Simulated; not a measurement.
Input:
A basis named .json is the Basis Set Exchange file of that set.

Input:
```yaml
crystal:
  periodic: [false, false, false]
  atoms:
    - {symbol: Si, position_ang: [-0.00000000, -0.00000000, -1.71358589]}
    - {symbol: C, position_ang: [0.00000000, 0.00000000, 0.00000000]}
    - {symbol: Si, position_ang: [0.00000000, 0.00000000, 1.71358589]}
basis:
  gaussian:
    orbitals: aug-cc-pV_D+d_Z.json
total_charge: -1
magnetization: {spin_polarized: true, initial_magnetization: 1}
correlation: {method: ccsd_t, electrons: outside_noble_gas}
```

Task: Which total energy does the run end on?

Result: -616.00153 Eh (CCSD(T)/aug-cc-pV(D+d)Z). The basis has 87 functions.

The determinant is spin-contaminated: <S^2> is 1.06 against 0.75 for a pure state.
